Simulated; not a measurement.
Values are calculated unless marked as measured or tabulated.
Correlation energies from several functionals, in hartree. Species: N3+ [He] 2s2; Rf3+ [Rn] 5f14 7s1; Mc [Rn] 5f14 6d10 7s2 7p3; Bh [Rn] 5f14 6d5 7s2. Level of theory: non-relativistic Kohn-Sham, r2SCAN, spin-polarised, spherical densities, point nucleus; meta-GGA in the generalised Kohn-Sham scheme (a radial shooting solver on a logarithmic mesh with Libxc functionals). Every spin shell is full or empty, so the densities are truly spherical. Functionals are evaluated on that one density, not self-consistently.

functional        N3+     Rf3+       Mc       Bh
PW92         -0.29211  -11.073  -12.517  -11.541
PZ           -0.29170  -11.088  -12.534  -11.552
Wigner       -0.20356  -5.4867  -6.1781  -5.7074
PBE         -0.099136  -6.6681  -7.6202  -6.9797
LYP          -0.11966  -5.6723  -6.3898  -5.9048
P86          -0.11491  -7.4581  -8.5179  -7.8103
PW91         -0.11359  -7.1336  -8.1384  -7.4608
OP (B88)     -0.12862  -5.5966  -6.3050  -5.8161
revTPSS      -0.10567  -6.7071  -7.6651  -7.0226
Tao-Mo      -0.077406  -6.5511  -7.4865  -6.8546

Time and hardware: 4 timed runs behind this took 0.07 to 0.37 s of wall time each, on one thread of Arm Neoverse V2. The hosts were shared with other jobs, which can slow a run.
